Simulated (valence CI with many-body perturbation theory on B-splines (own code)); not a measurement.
## E1 line list for Th77+

Calculated by relativistic CI+MBPT: three valence electrons over a frozen Dirac-Fock core [Ne], radial functions for each j: 11 s, 11 p, 9 d, 7 f, 5 g, 2 h, 1 i, with the one-electron correlation potential Σ1, the two-electron term Σ2, the three-electron term Σ3, Breit, model QED; selected CI, second order for the rest (own B-spline code, finite nucleus).

The last digits are not significant, and no measured levels were compared; by estimate large intervals hold to a few tenths of a per cent, small ones and those within an open d or f shell to about a per cent.

Lines 51 to 100 of 258 in falling wavelength, among levels below 24062 × 10³ cm⁻¹, chosen from the strongest by gf and those to the six lowest levels. Wavelengths and rates use the calculated energies. Electric multipoles are in the length gauge, E1 and E2 with the static RPA response of the core. Weak lines are less certain than strong ones. Lines between different terms over intervals too small for the method are left out, as are lines whose strength nearly cancels. The highest levels of a list are the least certain.

Levels are named by their leading jj configuration (3d3/2^4 stands for four electrons in 3d with j = 3/2), which in mixed levels can hold well under half, so a name can repeat and another be missing. Letters in brackets count levels of one name in rising energy.

```tsv
λ vac (Å)	Upper	Lower	A (s⁻¹)	S (a.u.)
26.82	(3s 3d3/2 3d5/2) J=3/2 [b]	(3s 3p3/2 3d3/2) J=1/2 [c]	2.34e+11	8.91e-03
26.79	(3s 3d3/2 3d5/2) J=7/2 [b]	(3s 3p3/2 3d3/2) J=5/2 [b]	5.83e+11	4.43e-02
26.78	(3s 3d3/2 3d5/2) J=5/2 [b]	(3s 3p3/2 3d3/2) J=5/2 [b]	2.01e+11	1.14e-02
26.37	(3s 3p1/2 3d5/2) J=3/2	(3s 3p1/2 3p3/2) J=1/2	5.44e+11	1.97e-02
26.34	(3p1/2 3p3/2 3d5/2) J=3/2 [a]	(3p1/2 3p3/2^2) J=3/2	3.41e+11	1.23e-02
26.27	(3s 3p1/2 3d5/2) J=5/2 [a]	(3s 3p1/2 3p3/2) J=5/2	2.22e+10	1.19e-03
26.18	(3s 3d3/2 3d5/2) J=1/2	(3s 3p3/2 3d3/2) J=1/2 [c]	6.23e+11	1.10e-02
26.01	(3s 3d3/2 3d5/2) J=5/2 [b]	(3s 3p3/2 3d3/2) J=3/2 [b]	3.87e+11	2.02e-02
25.93	(3p1/2 3p3/2 3d5/2) J=1/2	(3s 3p3/2 3d3/2) J=1/2 [b]	3.02e+11	5.20e-03
25.76	(3s 3p3/2 3d5/2) J=1/2	(3s 3p3/2^2) J=1/2	8.51e+11	1.44e-02
25.71	(3s 3p1/2 3d5/2) J=5/2 [b]	(3s 3p1/2 3p3/2) J=3/2 [b]	4.33e+11	2.18e-02
25.60	(3s 3p3/2 3d5/2) J=5/2 [a]	(3s 3p3/2^2) J=5/2	5.67e+11	2.82e-02
25.59	(3p1/2 3p3/2 3d5/2) J=3/2 [b]	(3s 3p3/2 3d3/2) J=1/2 [b]	2.18e+11	7.22e-03
25.54	(3p1/2 3p3/2 3d5/2) J=5/2 [a]	(3p1/2 3p3/2^2) J=5/2	3.63e+11	1.79e-02
25.53	(3p1/2 3p3/2 3d5/2) J=1/2	(3s 3p3/2 3d3/2) J=1/2 [a]	4.50e+11	7.40e-03
25.52	(3s 3d3/2 3d5/2) J=3/2 [b]	(3s 3p3/2 3d3/2) J=3/2 [b]	3.77e+11	1.24e-02
25.49	(3s 3d3/2 3d5/2) J=7/2 [a]	(3s 3p3/2 3d3/2) J=5/2 [a]	7.42e+11	4.85e-02
25.48	(3s 3p1/2 3d5/2) J=3/2	(3s 3p1/2 3p3/2) J=3/2 [b]	1.50e+11	4.88e-03
25.41	(3p1/2^2 3d5/2) J=5/2	(3p1/2^2 3p3/2) J=3/2	3.65e+11	1.77e-02
25.33	(3s 3p3/2 3d5/2) J=5/2 [b]	(3s 3p3/2^2) J=3/2	1.26e+12	6.07e-02
25.23	(3s^2 3d5/2) J=5/2	(3s^2 3p3/2) J=3/2	7.80e+11	3.71e-02
25.21	(3p1/2 3p3/2 3d5/2) J=3/2 [b]	(3s 3p3/2 3d3/2) J=1/2 [a]	3.14e+11	9.95e-03
25.20	(3s 3p1/2 3d5/2) J=7/2	(3s 3p1/2 3p3/2) J=5/2	5.85e+11	3.69e-02
25.19	(3s 3d3/2 3d5/2) J=5/2 [a]	(3s 3p3/2 3d3/2) J=3/2 [a]	6.15e+11	2.91e-02
25.17	(3p1/2 3p3/2 3d5/2) J=5/2 [b]	(3p1/2 3p3/2^2) J=3/2	1.08e+12	5.12e-02
25.10	(3s 3p3/2 3d5/2) J=7/2 [a]	(3s 3p3/2^2) J=5/2	8.50e+11	5.31e-02
24.99	(3s 3p1/2 3d5/2) J=5/2 [a]	(3s 3p1/2 3p3/2) J=3/2 [a]	7.14e+11	3.30e-02
24.98	(3s 3p3/2 3d5/2) J=3/2 [b]	(3s 3p3/2^2) J=1/2	6.22e+11	1.91e-02
24.96	(3s 3d3/2 3d5/2) J=3/2 [a]	(3s 3p3/2 3d3/2) J=1/2 [b]	3.67e+11	1.13e-02
24.89	(3p1/2 3p3/2 3d5/2) J=7/2 [b]	(3p1/2 3p3/2^2) J=5/2	8.75e+11	5.33e-02
24.74	(3s 3d3/2 3d5/2) J=3/2 [a]	(3s 3p3/2 3d3/2) J=3/2 [a]	1.76e+11	5.25e-03
24.60	(3s 3d3/2 3d5/2) J=3/2 [a]	(3s 3p3/2 3d3/2) J=1/2 [a]	2.30e+11	6.77e-03
24.56	(3s 3p1/2 3d5/2) J=5/2 [b]	(3s 3p1/2 3p3/2) J=5/2	1.57e+11	6.89e-03
24.44	(3s 3d3/2 3d5/2) J=9/2	(3s 3p3/2 3d3/2) J=7/2	7.76e+11	5.59e-02
24.39	(3p1/2^2 3d5/2) J=5/2	(3s 3p1/2 3d3/2) J=3/2 [a]	1.38e+11	5.95e-03
24.35	(3s 3p1/2 3d5/2) J=3/2	(3s 3p1/2 3p3/2) J=5/2	2.65e+10	7.56e-04
24.12	(3s 3d3/2 3d5/2) J=5/2 [b]	(3s 3p3/2 3d3/2) J=5/2 [a]	1.42e+11	5.89e-03
24.04	(3s 3d3/2 3d5/2) J=7/2 [b]	(3s 3p3/2 3d3/2) J=7/2	1.40e+11	7.68e-03
23.82	(3s 3p3/2 3d5/2) J=7/2 [b]	(3s 3p3/2^2) J=5/2	4.50e+11	2.40e-02
23.43	(3s 3p1/2 3d5/2) J=5/2 [b]	(3s 3p1/2 3p3/2) J=3/2 [a]	6.24e+09	2.38e-04
23.24	(3s 3p1/2 3d5/2) J=3/2	(3s 3p1/2 3p3/2) J=3/2 [a]	8.23e+10	2.04e-03
17.44	(3s^2 3p3/2) J=3/2	(3s 3p1/2^2) J=1/2	4.65e+09	4.86e-05
16.68	(3p1/2^2 3d3/2) J=3/2	(3s^2 3p3/2) J=3/2	3.70e+08	3.39e-06
10.91	(3s 3p1/2 3p3/2) J=3/2 [a]	(3s^2 3p1/2) J=1/2	9.20e+10	2.36e-04
10.84	(3s 3p3/2 3d5/2) J=5/2 [a]	(3s^2 3d5/2) J=5/2	2.14e+12	8.07e-03
10.83	(3p1/2 3p3/2 3d5/2) J=7/2 [a]	(3s 3p1/2 3d5/2) J=5/2 [b]	6.90e+11	3.46e-03
10.77	(3s 3p3/2^2) J=5/2	(3s^2 3p3/2) J=3/2	4.06e+12	1.51e-02
10.75	(3s 3p3/2 3d5/2) J=7/2 [a]	(3s^2 3d5/2) J=5/2	4.55e+11	2.23e-03
10.74	(3p1/2 3p3/2^2) J=3/2	(3s 3p1/2 3p3/2) J=1/2	6.60e+12	1.62e-02
10.74	(3p1/2 3p3/2 3d5/2) J=3/2 [a]	(3s 3p1/2 3d5/2) J=3/2	4.83e+12	1.18e-02
```

Run time: the run behind this needed 83 s on one thread of Arm Neoverse V2. The host was shared, so the time is rough.
